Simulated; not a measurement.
Consider the atomization: `BrC1BC1` → B• + Br• + 2 C• + 4 H•.

Isolated molecules relaxed with PBE0-D4/def2-TZVP; ΔE leaves out vibrations. CCSD(T)/CBS adds triple-zeta CCSD(T) − MP2 to the extrapolated MP2 energy (def2 sets, frozen cores). This one scheme is used for every species, atoms too. Functionals use def2-TZVPP. No spin–orbit coupling; open shells (•) take unrestricted orbitals. Spin–orbit coupling would lower the free atoms: a little for B, C; clearly for Br. For Br outer-core shells are correlated without core-valence functions, so the limit isn't a true one: a few kJ/mol of doubt a bond, and 10 to 20 or more in all where bonds break to atoms. Scalar relativity is left out up to krypton.

`BrC1BC1`:

Z-matrix (Å, degrees):
```
C
B 1 1.523
C 1 1.528 2 59.9
Br 1 1.926 2 111.2 3 109.0
H 1 1.081 2 129.1 3 -105.5
H 2 1.182 1 147.6 3 -171.0
H 3 1.086 1 120.7 2 111.6
H 3 1.089 1 112.9 2 -111.0
```

```tsv
species	ωB97M-V energy (Eh)
`BrC1BC1`	-2677.39811
B•	-24.64963
Br•	-2573.96783
C•	-37.84639
H•	-0.49411
```

**Question.** Work out ΔE.

**Answer.** ΔE = 4 × (-0.49411) + 2 × (-37.84639) + (-24.64963) + (-2573.96783) − (-2677.39811) = 1.11143 Eh = +697.4 kcal/mol. CCSD(T)/CBS gives +692.0 kcal/mol.

Largest T1 diagnostic among the species: 0.014.

The D4 term adds +5.9 kcal/mol with B3LYP and +3.0 kcal/mol with PBE0; it sums over pairs of atoms, weighted by their polarisabilities, and B3LYP, whose exchange is more repulsive, gets the larger term. From BLYP to BHLYP (50 % exact exchange), in def2-TZVPP and without D4, ΔE moves by −12.1 kcal/mol: exact exchange takes away binding that semilocal exchange gives to molecules.

B3LYP here is the variant with VWN-RPA as its local correlation; programs differ in this.

For atomizations the MP2-based limit and the directly extrapolated one differ by several kJ/mol either way, and by 10 to 25 for some Ge, Se and Sn compounds, so smaller differences from it don't rank the levels.

Wall times of runs on species here (8 atoms): PBE0-D4/def2-TZVPP single point, 3.2 s; B97M-V/def2-TZVPP single point, 11 s; wB97M-V/def2-TZVPP single point, 14 s; PBE0-D4/def2-TZVP relaxation, 47 s; CCSD(T)/def2-TZVPP single point, 1.8 min; PBE0-D4/def2-TZVP vibrational analysis, 2.2 min. They ran on 2 threads of Arm Neoverse V2. The hosts were shared with other jobs. The program was a development build.
